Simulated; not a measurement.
Species: the mendelevium ion Md2+. Configuration: [Rn] 5f13 (the NIST ground configuration).

All-electron calculation, Dirac Kohn-Sham, PBE, spin-unpolarised, spherical densities, finite nucleus; open shells fill j = l - 1/2 first; Fermi nuclear charge, rms radius 5.89 fm (estimated from 0.836 A^(1/3) + 0.57 fm). Program: a radial shooting solver on a logarithmic mesh with Libxc functionals.

Energy parts (eV):
part                       energy
total                  -974452.17
kinetic                1263215.34
electron-nucleus      -2579438.93
Hartree                 357327.92
exchange-correlation    -15556.50

Orbitals (lengths in bohr, moments of r in powers of bohr; r(90%) holds 90 % of the orbital's charge):
| orbital | occ. | eigenvalue (eV) | r(90%) |
|---|---|---|---|
| 1s1/2 | 2 | -145778.6 | 0.0221 |
| 2s1/2 | 2 | -28254.43 | 0.0777 |
| 2p1/2 | 2 | -27381.33 | 0.0666 |
| 2p3/2 | 4 | -21223.03 | 0.0819 |
| 3s1/2 | 2 | -7346.043 | 0.189 |
| 3p1/2 | 2 | -6935.789 | 0.181 |
| 3p3/2 | 4 | -5482.587 | 0.209 |
| 3d3/2 | 4 | -4836.857 | 0.186 |
| 3d5/2 | 6 | -4559.840 | 0.194 |
| 4s1/2 | 2 | -1977.221 | 0.393 |
| 4p1/2 | 2 | -1784.765 | 0.393 |
| 4p3/2 | 4 | -1388.526 | 0.448 |
| 4d3/2 | 4 | -1084.903 | 0.449 |
| 4d5/2 | 6 | -1014.963 | 0.464 |
| 4f5/2 | 6 | -614.8493 | 0.456 |
| 4f7/2 | 8 | -595.3054 | 0.463 |
| 5s1/2 | 2 | -465.6968 | 0.785 |
| 5p1/2 | 2 | -385.4844 | 0.814 |
| 5p3/2 | 4 | -282.0728 | 0.930 |
| 5d3/2 | 4 | -164.7089 | 1.04 |
| 5d5/2 | 6 | -149.4806 | 1.08 |
| 6s1/2 | 2 | -76.2230 | 1.76 |
| 6p1/2 | 2 | -52.3501 | 1.99 |
| 6p3/2 | 4 | -36.7324 | 2.41 |
| 5f5/2 | 6 | -21.2651 | 1.71 |
| 5f7/2 | 7 | -19.1164 | 1.79 |

The highest occupied level is 5f7/2 at -19.116 eV. The density falls to 0.001 e/bohr^3 at r = 3.49 bohr. For comparison, the ionisation energy in NIST's Atomic Spectra Database is 24.3 eV (semi-empirical). In exact Kohn-Sham theory the highest level is minus the ionisation energy, but local and semilocal functionals leave it too shallow, through self-interaction and a potential that decays too fast; potentials with the right tail come closer. Summed over all electrons, <r^2> = 52.05 bohr^2, which gives a Langevin (diamagnetic) susceptibility term of -41.2 x 10^-6 cm^3/mol. The electron density at the nucleus is 1.328e+07 e/bohr^3.

Beside tabulated values, note that spin-unpolarised runs miss the spin-polarisation part of the exchange energy of open shells.

Run time: the run behind this needed 0.15 s on one thread (processor not recorded).
